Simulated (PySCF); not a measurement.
A GIAO shielding run with PySCF (density fitting, non-relativistic, gas phase) on SMILES [N+](#C)[B@H-](Br)C#N, C2H2BBrN2:

```
$ OMP_NUM_THREADS=1 python probes_run.py task.json out

{"job": {"kind": "nmr", "xc": "BLYP", "basis": "pcSseg-2", "pop": false}, "charge": 0, "multiplicity": 1}
C      1.936493    -0.277968    -0.382716
N      0.861003    -0.175275    -0.005518
B     -0.600421    -0.073546     0.525844
Br    -1.292472    -1.950044     0.544846
C     -1.370575     0.873186    -0.461477
N     -1.932495     1.587904    -1.180764
H      2.952949    -0.385889    -0.738082
H     -0.499545     0.382211     1.645272
```

Hardware: 1 thread of an Arm Neoverse V2, shared host.

**Question.** How large is the calculation?

**Answer.** 68 electrons, 271 basis functions and 856 auxiliary functions.

**Question.** How long does it take, and how much memory does it need?

**Answer.** 40 s of wall time, with 15 SCF cycles; peak memory 1.1 GiB. Times on a shared host scatter by some tens of per cent.

**Question.** And these other runs on the same molecule and hardware: GIAO shielding at B3LYP/pcSseg-2; GIAO shielding at B97-D/pcSseg-2; GIAO shielding at BP86/pcSseg-2; GIAO shielding at HF/pcSseg-2; GIAO shielding at KT2/pcSseg-2; GIAO shielding at KT3/pcSseg-2?

**Answer.** B3LYP/pcSseg-2: 271 functions, 33 s; B97-D/pcSseg-2: 271 functions, 39 s; BP86/pcSseg-2: 271 functions, 40 s; HF/pcSseg-2: 271 functions, 22 s; KT2/pcSseg-2: 271 functions, 40 s; KT3/pcSseg-2: 271 functions, 39 s.
